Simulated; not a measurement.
Values are calculated unless marked as measured or tabulated.
Neutral californium, configuration [Rn] 5f10 7s2 (the NIST ground configuration). Level of theory: scalar-relativistic Kohn-Sham, PBE, spin-unpolarised, spherical densities, point nucleus; hard spherical wall at 12 bohr (a radial shooting solver on a logarithmic mesh with Libxc functionals).

Unscreened Slater integrals over Kohn-Sham orbitals (hartree). Empty in this configuration: 7p.

| integral | value |
|---|---|
| F0(7s,7s) | 0.23014 |
| F0(7s,5f) | 0.29414 |
| G3(7s,5f) | 0.015555 |
| F0(7s,6p) | 0.28684 |
| G1(7s,6p) | 0.026768 |
| F0(7s,6s) | 0.29278 |
| G0(7s,6s) | 0.0092898 |
| F0(7s,7p) | 0.18157 |
| G1(7s,7p) | 0.094671 |
| F0(5f,5f) | 0.76807 |
| F2(5f,5f) | 0.37309 |
| F4(5f,5f) | 0.24138 |
| F6(5f,5f) | 0.17650 |
| F0(5f,6p) | 0.61115 |
| F2(5f,6p) | 0.26647 |
| G2(5f,6p) | 0.17850 |
| G4(5f,6p) | 0.13000 |
| F0(5f,6s) | 0.71709 |
| G3(5f,6s) | 0.22394 |
| F0(5f,7p) | 0.20333 |
| F2(5f,7p) | 0.024412 |
| G2(5f,7p) | 0.0060274 |
| G4(5f,7p) | 0.0052082 |
| F0(6p,6p) | 0.54307 |
| F2(6p,6p) | 0.29511 |
| F0(6p,6s) | 0.60088 |
| G1(6p,6s) | 0.36363 |
| F0(6p,7p) | 0.20042 |
| F2(6p,7p) | 0.035187 |
| G0(6p,7p) | 0.0055308 |
| G2(6p,7p) | 0.0073643 |
| F0(6s,6s) | 0.69103 |
| F0(6s,7p) | 0.20279 |
| G1(6s,7p) | 0.0097710 |
| F0(7p,7p) | 0.15873 |
| F2(7p,7p) | 0.087730 |

Derived for the open shells (J is the average intra-shell exchange parameter used in DFT+U). 5f: F4/F2 = 0.647, F6/F2 = 0.473, J = (286 F2 + 195 F4 + 250 F6)/6435 = 0.03075 hartree.

The calculation behind this needed 0.21 s of wall time on one thread (processor not recorded).
